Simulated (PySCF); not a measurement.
**Shieldings and the share of exact exchange**

Molecule: `InChI=1S/C2H8GeO/c1-2-4-3/h2H2,1,3H3`.

Cartesian coordinates in Å; atom numbers follow the order of the lines, from 1:
```xyz
12

C    -1.7419    0.6660    0.5867
C    -0.6523    0.0155   -0.2344
O     0.5508    0.0438    0.4930
Ge    2.0461   -0.5680   -0.2594
H    -2.7020    0.6504    0.0486
H    -1.8663    0.1359    1.5427
H    -1.4804    1.7113    0.8086
H    -0.9401   -1.0274   -0.4810
H    -0.5437    0.5491   -1.2015
H     2.3046    0.2106   -1.5675
H     1.8853   -2.0717   -0.5699
H     3.1423   -0.3168    0.7818
```

GIAO shieldings (ppm, equivalent atoms averaged) in PySCF 2.14 on the PBE0-D3(BJ)/def2-SVP geometry, basis pcSseg-2, gas phase, non-relativistic:

```tsv
functional	exact exchange (%)	σ(C2)	σ(O3)	σ(Ge4)
BLYP	0	102.7	280.4	1331.3
BP86	0	108.0	289.4	1340.0
PBE	0	108.1	288.7	1350.1
B3LYP	20	109.7	297.5	1381.2
mPW1PW91	25	115.7	307.7	1407.6
BHandHLYP	50	118.6	317.2	1457.3
HF	100	131.7	342.5	1582.2
```

(1) Fit each shielding as a line in the percentage of exact exchange.

(2) What does the line predict for PBE0 (25 %), and what does the run give?

Results:

(1) σ(C2) = 106.4 + 0.25 x (rms 2.1 ppm); σ(O3) = 287.5 + 0.57 x (rms 3.7 ppm); σ(Ge4) = 1339.9 + 2.41 x (rms 6.5 ppm). The functionals also differ in their semilocal parts, which the line can't hold; Hartree–Fock has no correlation at all.

(2) σ(C2): 112.7 predicted, 116.1 computed; σ(O3): 301.8 predicted, 308.0 computed; σ(Ge4): 1400.2 predicted, 1412.7 computed ppm.

Run times: 8 timed runs behind this (inputs of 12 atoms) took 24 to 57 s of wall time each (median 43 s), on one thread of Arm Neoverse V1 or Arm Neoverse V2 (where recorded). Among them: HF/pcSseg-2 NMR shielding, 24 s; BHandHLYP/pcSseg-2 NMR shielding, 37 s; mPW1PW91/pcSseg-2 NMR shielding, 39 s; BP86/pcSseg-2 NMR shielding, 48 s; PBE/pcSseg-2 NMR shielding, 51 s; PBE0/pcSseg-2 NMR shielding, 57 s. This isn't a like-for-like benchmark. Some hosts were shared with other jobs.
